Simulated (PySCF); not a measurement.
Mapped SMILES: `[BH2:1][CH2:2][CH2:3][O:4][CH3:5]`. Each H is labelled by its parent atom.

Geometry: PBE0-D3(BJ)/def2-SVP; GIAO shifts from PySCF, gas phase, non-relativistic, averaged over equivalent atoms.

At PBE0/STO-3G (34 basis functions, 2.7 s wall time on 1 thread of an Arm Neoverse V1, shared host):
```csv
atoms,δ (ppm)
B1,91.2
C3,57.9
C5,49.4
C2,25.6
O4,-33.2
H(B1),7.36
H(C2),1.86
H(C3),1.83
H(C5),1.77
```

Referencing at the same level of theory: BF3·OEt2 for ¹¹B (σ = 128.75 ppm); TMS for ¹³C (σ = 234.69 ppm), ¹H (σ = 32.60 ppm); ¹⁷O (σ = 341.71 ppm) against H2O.

**Question.** Estimate the result of repeating the calculation with KT2/pcSseg-1.

**Answer.** 
| atoms | δ at KT2/pcSseg-1 | change |
| --- | --- | --- |
| B1 | 84.6 | -6.6 |
| C3 | 75.5 | +17.6 |
| C5 | 59.9 | +10.5 |
| C2 | 39.5 | +13.9 |
| O4 | 44.1 | +77.3 |
| H(B1) | 7.63 | +0.27 |
| H(C2) | 2.26 | +0.40 |
| H(C3) | 3.49 | +1.66 |
| H(C5) | 3.43 | +1.66 |

Shifts are taken against calculated references (same method and geometry level): BF3·OEt2 for ¹¹B (σref 99.90); TMS for ¹³C (σref 183.22), ¹H (σref 31.18); ¹⁷O (σref 330.66) against H2O.

The largest change is at O4 (ether oxygen). Cost: 130 basis functions, 24 s wall time on 1 thread of an Arm Neoverse N1, shared host. The order of the carbon signals is the same at both levels.

A carbon bonded to boron is broadened by the quadrupolar boron nucleus and is often missing from a measured spectrum. Experimental scales use liquid or dissolved standards, which lie at an offset from isolated H2O (liquid H2O: subtract about 36 ppm).
